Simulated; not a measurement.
Reaction (formal exchange of groups at the Si–Si bond): `B[SiH2][SiH](C)Cl` + `N[SiH2]F` → `B[SiH2][SiH](N)F` + `C[SiH2]Cl`

Computed with an electronic-structure code on PBE0-D4/def2-TZVP structures; ΔE is electronic, products minus reactants. CCSD(T)/CBS is the MP2 limit (def2-TZVPP, def2-QZVPP) plus CCSD(T) − MP2 in def2-TZVPP, frozen cores. DFT in def2-TZVPP. B3LYP here is the variant with VWN-RPA as its local correlation; programs differ in this. One conformer a species, not always the lowest. Close contacts that the SMILES don't draw, and that count in the energies: Cl···B 2.25 Å in `B[SiH2][SiH](C)Cl`.

`B[SiH2][SiH](C)Cl`:

```xyz
13

B    -1.330    1.086   -1.226
Si    0.172   -0.201   -1.677
Si    0.930    0.117    0.496
C     0.328   -1.029    1.833
Cl   -0.299    1.887    0.606
H    -1.462    2.107   -1.832
H    -2.296    0.617   -0.696
H    -0.175   -1.620   -1.965
H     1.199    0.248   -2.658
H     2.301    0.600    0.810
H     0.421   -0.567    2.818
H     0.927   -1.944    1.823
H    -0.716   -1.301    1.668
```

`N[SiH2]F`:

Cartesian coordinates in Å:
```
N -0.418 -0.077 -0.958
Si 0.150 0.028 0.637
F 1.723 0.314 0.770
H -0.573 0.740 -1.523
H -0.276 -0.900 -1.520
H -0.082 -1.274 1.300
H -0.525 1.168 1.295
```

`B[SiH2][SiH](N)F`:

```xyz
12

B    -0.971   -1.640    0.865
Si   -0.595   -0.943   -0.956
Si    0.164    1.228   -0.444
N     1.529    1.099    0.559
F    -1.078    1.997    0.234
H    -0.075   -2.030    1.557
H    -2.061   -1.576    1.350
H     0.518   -1.632   -1.667
H    -1.773   -0.835   -1.859
H     0.551    2.065   -1.606
H     2.184    1.855    0.677
H     1.606    0.413    1.290
```

`C[SiH2]Cl`:

Z-matrix (Å, degrees):
```
C
Si 1 1.857
H 1 1.092 2 110.8
H 1 1.094 2 110.0 3 119.8
H 1 1.092 2 110.8 3 -120.4
Cl 2 2.062 1 109.6 3 60.1
H 2 1.483 1 111.6 3 178.7
H 2 1.483 1 111.5 3 -58.5
```

| level | ΔE (kJ/mol) | difference from CCSD(T)/CBS |
| --- | --- | --- |
| r2SCAN-D4 | 2.1 | 1.1 |
| ωB97X-V | -1.5 | -2.5 |
| ωB97M-V | 4.8 | 3.8 |
| B2PLYP | -4.5 | -5.5 |
| PBE | 7.0 | 6.0 |
| B3LYP | -10.5 | -11.5 |
| CCSD/def2-TZVPP | -5.6 | -6.6 |
| MP2/def2-QZVPP | 8.1 | 7.1 |
| HF/CBS(def2) | -37.8 | -38.8 |
| CCSD/CBS(def2) | -5.7 | -6.7 |
| CCSD(T)/CBS | 1.0 | 0 |

Largest T1 diagnostic among the species: 0.014.

The D4 term adds +6.7 kJ/mol with B3LYP and +3.4 kJ/mol with PBE0; it sums over pairs of atoms, weighted by their polarisabilities, and B3LYP, whose exchange is more repulsive, gets the larger term. In def2-TZVPP, CCSD(T) changes the Hartree–Fock value by +38.2 kJ/mol (the triples alone add +6.7 kJ/mol) and MP2 changes it by +45.5 kJ/mol.

CCSD(T)/CBS has its own doubt, a few kJ/mol and more with outer-core shells, so smaller differences from it don't rank the levels.

Wall-clock times of runs on species here (7 to 13 atoms): PBE0-D4/def2-TZVPP single point (4 runs), 1.8 to 5.5 s each; B97M-V/def2-TZVPP single point (3 runs), 5.5 to 11 s each; wB97X-V/def2-TZVPP single point (4 runs), 4.7 to 12 s each; MP2/def2-QZVPP single point (4 runs), 8.5 to 38 s each; PBE0-D4/def2-TZVP relaxation (4 runs), 12 to 64 s each; CCSD(T)/def2-TZVPP single point (4 runs), 21 s to 4.7 min each. They ran on 2 to 4 threads of Arm Neoverse V2 or Intel Xeon Platinum 8488C (where recorded). Some hosts were shared with other jobs. The program was a development build.
